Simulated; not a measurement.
**Match the barriers**

Saddle point of C3H8BF, singlet (C₃H₈BF ([CH3][CH2][B]([CH3])[F]) → CH₂BF ([CH2][B][F]) + C₂H₆ (CC); bonds formed: C2–H5; bonds broken: B1–C2, C4–H5), PBE0-D4/def2-TZVP structure:

B1  (-0.860, 0.608, 0.423)
C2  (0.733, -0.135, 0.206)
C3  (0.748, -1.621, -0.104)
C4  (-1.091, 1.852, -0.254)
H5  (-0.235, 0.351, -0.671)
F6  (-1.649, -0.232, 1.116)
H7  (1.485, 0.429, -0.352)
H8  (0.958, 0.044, 1.264)
H9  (1.716, -2.059, 0.146)
H10  (0.559, -1.811, -1.164)
H11  (-0.017, -2.143, 0.471)
H12  (-0.291, 2.367, -0.777)
H13  (-2.056, 2.350, -0.304)
(Å)

Program: an electronic-structure code. Basis: def2-TZVPP, with def2-QZVPP for the basis limit. Cores are frozen in the correlated methods. Extrapolation: Hartree–Fock as exp(−7.88 √X), correlation as X^−2.97. Four methods, as single points on the PBE0-D4 structures, gave these electronic barriers from the start structure: 63.43, 71.30, 81.66, 93.99 kcal/mol.

(1) The methods were, in alphabetical order, BHLYP-D4, HF, r2SCAN-D4, SPW92. Which gave which? (A judgement: the text doesn't fix the answer.)

No T1 diagnostic of these runs exceeds 0.012.

Results:

(1) Computed: SPW92 63.43; r2SCAN-D4 71.30; BHLYP-D4 81.66; HF 93.99 kcal/mol. For comparison, CCSD(T) at an estimated basis limit (MP2 extrapolated from triple and quadruple zeta, plus CCSD(T) − MP2 in triple zeta) gives 75.62 kcal/mol.

Labels in which every atom is bracketed show which atoms are joined, not bond orders.

For scale, one of the runs: CCSD(T)/def2-TZVPP, 267 basis functions, launched by `dft run in.yaml --threads 8 --pin off --events-out ev --progress --plain --max-ram 19148MiB`. Time: 98 s of wall clock on 8 CPU threads of an Intel Xeon Platinum 8488C; the host was shared. Peak host memory: 7.2 GiB.
